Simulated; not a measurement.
`CC(C)O[SiH]` + `[OH][GaH][SH]` → `C[CH](C)[Ga]([OH])[SH]` + `O[SiH]`  (formal exchange of groups at a C–O bond)

Isolated molecules relaxed with PBE0-D4/def2-TZVP; ΔE leaves out vibrations. CCSD(T)/CBS is the MP2 limit (def2-TZVPP, def2-QZVPP) plus CCSD(T) − MP2 in def2-TZVPP, frozen cores. This one scheme is used for every species. Functionals use def2-TZVPP. For Ga outer-core shells are correlated without core-valence functions, which leaves a few kJ/mol of doubt a bond. Scalar relativity is left out up to krypton. One conformer a species, not always the lowest.

`CC(C)O[SiH]`:

Z-matrix (Å, degrees):
```
C
C 1 1.513
H 1 1.092 2 110.5
H 1 1.092 2 110.7 3 120.1
H 1 1.093 2 110.2 3 -120.0
C 2 1.513 1 112.7 3 59.5
O 2 1.427 1 108.5 3 179.6
H 2 1.101 1 109.2 3 -62.1
H 6 1.093 2 110.2 1 60.6
H 6 1.092 2 110.7 1 -179.6
H 6 1.092 2 110.5 1 -59.4
Si 7 1.647 2 122.5 1 118.8
H 12 1.533 7 94.3 2 180.0
```

`[OH][GaH][SH]`:

```xyz
6

O     0.065    1.068    0.908
Ga   -0.138    0.095   -0.575
S     0.203   -2.040   -0.235
H    -0.078    2.009    0.783
H    -0.516    0.713   -1.950
H     0.464   -1.845    1.070
```

`C[CH](C)[Ga]([OH])[SH]`:

```xyz
15

C    -0.919   -1.299   -0.828
C    -0.582   -0.302    0.275
C     0.179   -0.955    1.424
Ga    0.372    1.273   -0.445
O     1.559    2.256    0.473
S     0.109    2.041   -2.491
H    -1.492   -0.841   -1.638
H    -1.513   -2.130   -0.432
H    -0.016   -1.731   -1.270
H    -1.523    0.104    0.670
H    -0.392   -1.793    1.841
H     0.374   -0.258    2.243
H     1.142   -1.356    1.095
H     1.723    1.945    1.365
H     0.977    3.045   -2.280
```

`O[SiH]`:

```xyz
4

O     0.041   -0.105    0.769
Si   -0.390    0.093   -0.819
H    -0.702   -0.230    1.365
H     1.052    0.243   -1.315
```

Problem. Is it downhill or uphill in electronic energy at CCSD(T)/CBS, and by how much? (Estimate.)

Solution. The calculation gave: Downhill: ΔE = -48.1 kJ/mol.

Problem. What do these levels give: PBE-D4, ωB97M-V, r2SCAN, PBE0, SCS-MP2/def2-TZVPP, MP2/def2-QZVPP? (An estimate is asked.)

Solution. Computed: PBE-D4 -39.5, ωB97M-V -37.0, r2SCAN -34.9, PBE0 -37.2, SCS-MP2/def2-TZVPP -43.3, MP2/def2-QZVPP -53.0 kJ/mol.

Largest T1 diagnostic among the species: 0.016.

In def2-TZVPP, CCSD(T) changes the Hartree–Fock value by −21.8 kJ/mol (the triples alone add −1.3 kJ/mol) and MP2 changes it by −29.6 kJ/mol. The D4 term adds −3.5 kJ/mol with B3LYP and −2.2 kJ/mol with PBE0; it sums over pairs of atoms, weighted by their polarisabilities, and B3LYP, whose exchange is more repulsive, gets the larger term.

B3LYP here is the variant with VWN-RPA as its local correlation; programs differ in this.

Wall-clock times of runs on species here (4 to 15 atoms): PBE-D4/def2-TZVPP single point (4 runs), 0.4 to 10 s each on 2 to 4 threads, plus one NVIDIA H100 GPU for one of the runs; B97M-V/def2-TZVPP single point (3 runs), 1.1 to 11 s each on 2 to 4 threads; CCSD(T)/def2-QZVPP single point, 8.5 s on 4 threads; MP2/def2-QZVPP single point (3 runs), 10 to 34 s each on 2 to 4 threads, plus one NVIDIA H100 GPU for one of the runs; CCSD(T)/def2-TZVPP single point (4 runs), 1 s to 3.4 min each on 2 to 4 threads, plus one NVIDIA H100 GPU for one of the runs; PBE0-D4/def2-TZVP vibrational analysis (3 runs), 6 s to 3.2 min each on 2 to 4 threads. They ran on various AMD EPYC and Arm Neoverse processors (where recorded). Some hosts and some GPUs were shared, so the times are rough. The program was a development build.
